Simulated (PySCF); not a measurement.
Calculation: B3LYP-D3(BJ)/def2-TZVP run with PySCF. Isolated molecules, 0 K electronic values unless said otherwise. One relaxed conformer stands for a flexible species; it need not be the lowest. B3LYP has the VWN-RPA correlation part, as in Gaussian. 

Reference species (SMILES): `C#CCN` (neutral, multiplicity 1).

```yaml
HOMO–LUMO gap: 7.37 eV
```

Changed species: `C(#CC)N`.

### Question
Predict the effect on the HOMO–LUMO gap.

### Answer
the HOMO–LUMO gap falls by 0.96 eV, to 6.41 eV.
